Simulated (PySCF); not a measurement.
The numbers are results of PBE-D3(BJ)/def2-TZVP (PySCF), not measurements. All species are isolated molecules in the gas phase. One relaxed conformer stands for a flexible species; it need not be the lowest. Delta-SCF ions had no search for a lower state. Excitations are Tamm–Dancoff values on a coarser integration grid. The basis has no diffuse functions, so Rydberg states are missing or too high.

Reference species (SMILES): `C=CC=[SiH2]` (C–C–C–Si torsion 180°) (neutral, multiplicity 1).

* **T1 excitation (TDA)**: 1.90 eV
* **vertical ionisation energy (Delta-SCF)**: 7.78 eV
* **S1–T1 gap (TDA)**: 2.59 eV

Changed species: `[SiH3]C1C=C1`.

**Question.** Give the shifts of the T1 excitation (TDA), vertical ionisation energy (Delta-SCF) and S1–T1 gap (TDA).

**Answer.** the T1 excitation (TDA) goes up by 1.81 eV, to 3.71 eV; the vertical ionisation energy (Delta-SCF) rises by 1.26 eV, to 9.04 eV; the S1–T1 gap (TDA) decreases by 0.92 eV, to 1.67 eV.
